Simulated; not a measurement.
Mc I, configuration [Rn] 5f14 6d9 7s2 7p3 6f1 (a chosen configuration; the ground configuration is not known). All-electron calculation, Dirac Kohn-Sham, PBEsol, spin-unpolarised, spherical densities, finite nucleus; open shells fill j = l - 1/2 first; Fermi nuclear charge, rms radius 6.1 fm (estimated from 0.836 A^(1/3) + 0.57 fm). Program: a radial shooting solver on a logarithmic mesh with Libxc functionals.

Unscreened Slater integrals over Kohn-Sham orbitals (eV). Large and small components are both included. Empty in this configuration: 7d3/2.

| integral | value |
|---|---|
| F0(6f5/2,6f5/2) | 1.4291 |
| F2(6f5/2,6f5/2) | 0.82532 |
| F4(6f5/2,6f5/2) | 0.56141 |
| F0(6f5/2,7p3/2) | 1.7585 |
| F2(6f5/2,7p3/2) | 0.12527 |
| G2(6f5/2,7p3/2) | 0.016537 |
| G4(6f5/2,7p3/2) | 0.010543 |
| F0(6f5/2,7p1/2) | 1.7597 |
| G2(6f5/2,7p1/2) | 0.0064644 |
| F0(6f5/2,7s1/2) | 1.7600 |
| G3(6f5/2,7s1/2) | 0.0029906 |
| F0(6f5/2,7d3/2) | 1.7306 |
| F2(6f5/2,7d3/2) | 0.43925 |
| G1(6f5/2,7d3/2) | 0.32022 |
| G3(6f5/2,7d3/2) | 0.18455 |
| F0(7p3/2,7p3/2) | 7.8163 |
| F2(7p3/2,7p3/2) | 4.2605 |
| F0(7p3/2,7p1/2) | 8.7691 |
| G2(7p3/2,7p1/2) | 3.8793 |
| F0(7p3/2,7s1/2) | 9.1463 |
| G1(7p3/2,7s1/2) | 3.8409 |
| F0(7p3/2,7d3/2) | 4.7022 |
| F2(7p3/2,7d3/2) | 1.7711 |
| G1(7p3/2,7d3/2) | 1.6543 |
| G3(7p3/2,7d3/2) | 1.0182 |
| F0(7p1/2,7p1/2) | 10.415 |
| F0(7p1/2,7s1/2) | 11.173 |
| G1(7p1/2,7s1/2) | 7.5282 |
| F0(7p1/2,7d3/2) | 4.8487 |
| G1(7p1/2,7d3/2) | 0.70311 |
| F0(7s1/2,7s1/2) | 12.177 |
| F0(7s1/2,7d3/2) | 4.8980 |
| G2(7s1/2,7d3/2) | 0.27899 |
| F0(7d3/2,7d3/2) | 3.6847 |
| F2(7d3/2,7d3/2) | 1.8278 |

Cost: the run behind this needed 0.37 s (wall time) on one thread (processor not recorded).
